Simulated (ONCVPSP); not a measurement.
Scattering properties, ONCV potential for strontium

Sr, optimised norm-conserving Vanderbilt (ONCV), made with ONCVPSP 4.0.1 (PW91, scalar-relativistic). Core [Ar] 3d10, reference 4s2 4p6 4d1 5s1. Waves: 4s+5s: rc 2.30 bohr, ncon 4, nbas 7, qcut 5.4 1/bohr, 2 projectors; 4p: rc 2.15 bohr, ncon 4, nbas 9, qcut 6.2 1/bohr, 2 projectors, debl 3.2 Ha; 4d: rc 2.15 bohr, ncon 3, nbas 6, qcut 3.9 1/bohr, local. Local part: the d channel. Core correction: Teter function, fcfact 1.75, rcfact 1.75.

The phase is arctan(r·R′/R) of the radial function R(r), unwrapped; energies in Ha, scanned from -3 to 5 Ha. A pole is an energy at which the radial function vanishes at the test radius. The pseudo phase is shifted by a multiple of π to meet the all-electron one at the reference energy, and phase errors are pseudo minus all-electron; the curves can meet again beyond the range given. Levels narrower than the energy grid can be missing from the lists of poles.

```json
{"channel": "s", "radius (bohr)": "2.33", "reference energy (Ha)": "-0.12", "poles, all-electron": "-1.29, 3.12", "poles, pseudo": "-1.29, 3.77", "unbroken range about the reference energy with phases within 0.05 rad": "below 3.5", "phase error 1 Ha above the reference energy (rad)": "+0.029"}
{"channel": "p", "radius (bohr)": "2.18", "reference energy (Ha)": "-0.81", "poles, all-electron": "-0.34, 4.71", "poles, pseudo": "-0.34, 4.87", "unbroken range about the reference energy with phases within 0.05 rad": "the whole range", "phase error 1 Ha above the reference energy (rad)": "+0.006"}
{"channel": "d", "radius (bohr)": "2.18", "reference energy (Ha)": "-0.03", "poles, all-electron": "1.06", "poles, pseudo": "1.15", "unbroken range about the reference energy with phases within 0.05 rad": "below 1.7", "phase error 1 Ha above the reference energy (rad)": "+0.017"}
```

Phases in the d channel:

| E (Ha) | all-electron | pseudo |
| --- | --- | --- |
| -2.98 | 1.330 | 1.333 |
| -2.76 | 1.317 | 1.321 |
| -2.54 | 1.302 | 1.306 |
| -2.32 | 1.284 | 1.289 |
| -2.10 | 1.263 | 1.268 |
| -1.88 | 1.236 | 1.242 |
| -1.66 | 1.203 | 1.209 |
| -1.44 | 1.159 | 1.166 |
| -1.22 | 1.097 | 1.105 |
| -1.00 | 1.006 | 1.016 |
| -0.78 | 0.858 | 0.870 |
| -0.56 | 0.591 | 0.603 |
| -0.34 | 0.091 | 0.099 |
| -0.12 | -0.563 | -0.563 |
| 0.10 | -1.010 | -1.008 |
| 0.32 | -1.248 | -1.243 |
| 0.54 | -1.387 | -1.378 |
| 0.76 | -1.479 | -1.466 |
| 0.98 | -1.548 | -1.531 |
| 1.20 | -1.606 | -1.583 |
| 1.42 | -1.659 | -1.628 |
| 1.64 | -1.715 | -1.671 |
| 1.86 | -1.779 | -1.717 |
| 2.08 | -1.862 | -1.768 |
| 2.30 | -1.984 | -1.832 |
| 2.52 | -2.195 | -1.919 |
| 2.74 | -2.619 | -2.056 |
| 2.96 | -3.344 | -2.300 |
| 3.18 | -3.922 | -2.786 |
| 3.40 | -4.208 | -3.501 |
| 3.62 | -4.357 | -3.995 |
| 3.84 | -4.447 | -4.242 |
| 4.06 | -4.507 | -4.377 |
| 4.28 | -4.551 | -4.460 |
| 4.50 | -4.585 | -4.518 |
| 4.72 | -4.612 | -4.560 |
| 4.94 | -4.635 | -4.593 |

The ONCVPSP run behind this took 3.4 s (wall time) on one thread (processor not recorded).
